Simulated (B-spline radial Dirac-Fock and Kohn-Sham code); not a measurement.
Binding energies of Fm⁷⁶⁺ at several levels of theory

System: fermium as Fm⁷⁶⁺, configuration [Ar] 3d6.

The density-functional columns are spherical, spin-unpolarised Dirac-Kohn-Sham results without Breit or QED terms: −ε is minus the orbital energy of the initial state and ΔSCF the difference of two total energies. The reference in the last column comes from Dirac-Fock (average of configuration) total-energy differences with a finite nucleus, the Breit interaction including its frequency dependence, and self-energy and vacuum-polarisation corrections. All numbers are from a radial B-spline solver, in eV; a selection of levels is shown. For the 1s level of heavy atoms much of the gap between ΔSCF and the reference is the Breit and QED part, -989.6 eV here; for other levels the error of the functional can be larger.

```csv
level,LDA −ε,LDA ΔSCF,Dirac-Fock
K,148122.2,149070.0,148068.4
L1,33336.0,33562.3,33549.9
L2,32531.8,32818.0,32653.8
L3,26636.4,26857.5,26819.6
M1,12516.0,12608.7,12638.9
M2,12174.8,12274.6,12257.1
M3,10667.2,10753.8,10759.3
"M4,5",9997.9,10097.0,10086.3
```

Values without a named source are computed, but for edge energies of neutral atoms, which are taken from tables.
